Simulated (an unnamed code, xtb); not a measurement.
One start, two levels: InI3 (intended: SMILES [I][In]([I])[I]), all coordinates scaled by 1.25.

```xyz
4

In     0.0002     0.0002     0.0005
I      0.0744     1.6010    -2.9729
I      2.3584     0.6518     2.3290
I     -2.4331    -2.2530     0.6435
```
Charge 0, spin multiplicity 1.

With GFN2-xTB as run in xtb the first stationary point (minimum) lies 54.2 kcal/mol below the start; the intended bonds are there; point group D3h.

**Question.** What does PBE0/def2-TZVP with def2 ECPs, restricted as run in the unnamed code give from the same start?

**Answer.** The same connectivity: the first stationary point (minimum) lies 77.3 kcal/mol below the start; the intended bonds are there; point group D3h.
Distances (Å): In1–I2 2.641, In1–I3 2.641, In1–I4 2.641; angles (°): I2–In1–I3 120.0, I2–In1–I4 120.0, I3–In1–I4 120.0.  Bonds are judged by distance (1.2 times the sum of covalent radii, 1.32 for bridging hydrogen, 1.5 where pieces are held stiffly; atoms across a flat four-ring of two O, N, S or halogen bridges, and doubly bridged s-block atoms, are not joined).
